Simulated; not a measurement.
Reactions of BClFH₃OSi, SMILES `B[Si](O)(F)Cl`.

Program: an electronic-structure code. Geometries: PBE0-D4/def2-TZVP. ΔE: electronic, gas phase. CBS: MP2 limit from def2 TZ/QZ plus the TZ coupled-cluster correction, frozen cores. This one scheme is used for every species. No spin–orbit coupling; open shells (•) take unrestricted orbitals. Each species was taken in one conformer, which may not be the lowest. Close contacts that the SMILES don't draw, and that count in the energies: S···B 2.13 Å in `BC(C)=S`.

(1) Order these by ΔE at CCSD(T)/CBS, lowest first. (An estimate is asked.)
A. `B[Si](O)(F)Cl` → `BCl` + `O[Si]F`
B. `B[Si](O)(F)Cl` + `CNC(C)=S` → `CN[Si](O)(F)Cl` + `BC(C)=S`
C. `B[Si](O)(F)Cl` + H₂ → `B[SiH](O)F` + HCl
D. `B[Si](O)(F)Cl` + `COC1CO1` → `BOC1CO1` + `C[Si](O)(F)Cl`
E. `B[Si](O)(F)Cl` + `O[SiH3]` → `O[Si](F)(Cl)O[SiH3]` + BH₃
F. `B[Si](O)(F)Cl` + `FB(F)O[SiH3]` → `B[Si](F)(Cl)O[SiH3]` + `OB(F)F`
G. `B[Si](O)(F)Cl` + `C=N` → `C=N[Si](O)(F)Cl` + BH₃
H. `B[Si](O)(F)Cl` → `[BH2]`• + `O[Si](F)Cl`•

Largest T1 diagnostic: 0.019, for `BC(C)=S`.

Results:

(1) D (-258.4 kJ/mol), E (-148.7 kJ/mol), B (-102.4 kJ/mol), G (-67.5 kJ/mol), F (-16.7 kJ/mol), C (+99.6 kJ/mol), A (+127.0 kJ/mol), H (+401.0 kJ/mol).

Wall times of runs on species here: PBE0-D4/def2-TZVP relaxation (22 runs), 0.15 s to 3.1 min each. They ran on 2 to 4 threads of various AMD EPYC, Arm Neoverse and Intel Xeon processors (where recorded), plus one NVIDIA H100 GPU for one of the runs. Some shared hosts and GPUs; development build.
